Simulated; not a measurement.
Input (PBE0/def2-TZVP):

Input:
```yaml
crystal:
  periodic: [false, false, false]
  atoms:
    - {symbol: Co, position_ang: [0.00000000, 0.00000000, 0.00000000]}
    - {symbol: F, position_ang: [0.00000000, 0.00000000, 1.67326550]}
    - {symbol: F, position_ang: [-0.00000000, -0.00000000, -1.67326550]}
basis:
  gaussian:
    orbitals: def2-TZVP
hamiltonian:
  xc: {name: PBE0}
total_charge: 1
magnetization: {spin_polarized: true, initial_magnetization: 4}
relax: {f_tol: 0.003, max_steps: 100}
```

Output:

```
Functional definition: PBE0
integrals: 0.03 GiB planned
847 factors; their error is unknown
mean field: 0.45 GiB planned
mean field evaluation 1: about -43035.0848 eV, gradient 5.6e1 eV
mean field evaluation 2: about -43030.2028 eV, gradient 7.4e1 eV
mean field evaluation 4: about -43042.0503 eV, gradient 1.2e1 eV
mean field evaluation 8: about -43042.5663 eV, gradient 1.1e-1 eV
mean field evaluation 16: about -43042.5663 eV, gradient 1.6e-4 eV
mean field -43042.56631010 eV, -1581.7851365967 hartree, gradient 1.3e-5 eV, S^2 6.010935; 0 other end points of the search recorded, 0 dependent functions left out
the calculation of the forces begins
reference -43042.56633933 eV, -1581.7851376710 hartree; 24, 20 occupied and 83, 87 virtual orbitals, 847 factors
relax step   1: F+E_penalty+E_count = -43042.56631010 eV  Δ(F+E_penalty+E_count) = +0.000e0 eV  max|allowed force component| = 4.305e-1 eV/Å  Δτ_max = 0.0000 Å  (41 SCF iters, accepted)
these checks for a lower state are left out or cut short: starts, cluster_reference, orbital_swaps, neighbouring_geometries, increment
integrals: 0.03 GiB planned
847 factors; their error is unknown
mean field: 0.45 GiB planned
mean field -43042.57037398 eV, -1581.7852859416 hartree, gradient 8.4e-5 eV, S^2 6.010872; 0 other end points of the search recorded, 0 dependent functions left out
the calculation of the forces begins
reference -43042.57040318 eV, -1581.7852870149 hartree; 24, 20 occupied and 83, 87 virtual orbitals, 847 factors
relax step   2: F+E_penalty+E_count = -43042.57037398 eV  Δ(F+E_penalty+E_count) = -4.064e-3 eV  max|allowed force component| = 2.082e-1 eV/Å  Δτ_max = 0.0063 Å  (40 SCF iters, accepted)
these checks for a lower state are left out or cut short: starts, cluster_reference, orbital_swaps, neighbouring_geometries, increment
integrals: 0.03 GiB planned
847 factors; their error is unknown
mean field: 0.45 GiB planned
mean field evaluation 32: about -43042.5716 eV, gradient 8.5e-5 eV
mean field -43042.57157437 eV, -1581.7853300552 hartree, gradient 8.5e-5 eV, S^2 6.010813; 0 other end points of the search recorded, 0 dependent functions left out
the calculation of the forces begins
reference -43042.57160354 eV, -1581.7853311272 hartree; 24, 20 occupied and 83, 87 virtual orbitals, 847 factors
relax step   3: F+E_penalty+E_count = -43042.57157437 eV  Δ(F+E_penalty+E_count) = -1.200e-3 eV  max|allowed force component| = 5.437e-3 eV/Å  Δτ_max = 0.0059 Å  (39 SCF iters, accepted)
these checks for a lower state are left out or cut short: starts, cluster_reference, orbital_swaps, neighbouring_geometries, increment
integrals: 0.03 GiB planned
847 factors; their error is unknown
mean field: 0.45 GiB planned
mean field -43042.57157516 eV, -1581.7853300844 hartree, gradient 1.9e-5 eV, S^2 6.010815; 0 other end points of the search recorded, 0 dependent functions left out
the calculation of the forces begins
reference -43042.57160433 eV, -1581.7853311564 hartree; 24, 20 occupied and 83, 87 virtual orbitals, 847 factors
relax step   4: F+E_penalty+E_count = -43042.57157516 eV  Δ(F+E_penalty+E_count) = -7.935e-7 eV  max|allowed force component| = 4.184e-4 eV/Å  Δτ_max = 0.0002 Å  (30 SCF iters, accepted)
integrals: 0.03 GiB planned
847 factors; their error is unknown
mean field: 0.45 GiB planned
mean field -43042.57157516 eV, -1581.7853300844 hartree, gradient 1.9e-5 eV, S^2 6.010815; 1 other end points of the search recorded, 0 dependent functions left out
the calculation of the forces begins
reference -43042.57160433 eV, -1581.7853311564 hartree; 24, 20 occupied and 83, 87 virtual orbitals, 847 factors
Total energy: -43042.57160433 eV, -1581.7853311564 hartree
Atom 0 at    -0.000000    -0.000000     0.000000 Å, force    -0.000000    -0.000000    -0.000000 eV/Å
Atom 1 at     0.000000     0.000000     1.661192 Å, force     0.000000     0.000000    -0.000418 eV/Å
Atom 2 at     0.000000     0.000000    -1.661192 Å, force     0.000000     0.000000     0.000418 eV/Å
Dipole moment:    -0.000000     0.000000    -0.000000 e Å
```

The spin state was set by rule; other spins were not relaxed.
